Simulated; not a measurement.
Harmonic frequencies (cm⁻¹) at PBE0-D4/def2-TZVP from the program: 186, 335, 335, 452, 784, 784, 906, 1017, 1017, 1069, 1140, 1141, 2286, 2299, 2300, 2466, 2560, 2561.

Q: Which molecule is it?
A. `[BH3-][AsH3+]`
B. `[AlH3-][SeH2+]`
C. `[PH3+][InH3-]`
D. `[OH2+][InH3-]`

A: A.

Wall times of runs on species here: PBE0-D4/def2-TZVP vibrational analysis (4 runs), 28 to 81 s each. They ran on 2 to 4 threads of Arm Neoverse V1 (where recorded). Some shared hosts; development build.
